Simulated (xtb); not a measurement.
C3H5N3, SMILES N(/C#N)=C/CN. All values are semi-empirical tight-binding results from xtb (GFN2-xTB unless named), good for trends rather than for accurate numbers. Geometry: GFN2-xTB. The structure was generated by enumeration; whether it is a known compound was not checked. One conformer was computed; it need not be the lowest.

Task: Estimate the properties. (The exact figures need the calculation; the answer reports its results.)

Result: 
The orbital gap comes out as 2.23 eV and the dipole moment is 5.18 D. The zero-point energy comes out as 51.5 kcal/mol. The G − E(el) at 298.15 K (modified RRHO) is 32.3 kcal/mol, the static polarisability (D4 model) is 56.7 bohr³ and the solvation energy, GFN2-xTB/ALPB(water) is -10.8 kcal/mol. The solvation energy, GFN2-xTB/ALPB(octanol) is -8.9 kcal/mol.

Task: Give the IR lines (harmonic; lines under 4 % of the strongest left out, lines within 3 cm⁻¹ merged). (An estimate is asked for; the answer gives what the named calculation found.)

Result: ν (cm⁻¹): 284 (m), 324 (w), 650 (w), 760 (w), 896 (s), 908 (m), 996 (w), 1055 (w), 1269 (w), 1334 (w), 1421 (w), 1564 (m), 1722 (s), 2344 (vs), 2896 (w), 2938 (w), 2988 (w) (against the strongest line: vs over 80 %, s over 45 %, m over 15 %, w over 4 %, vw less)
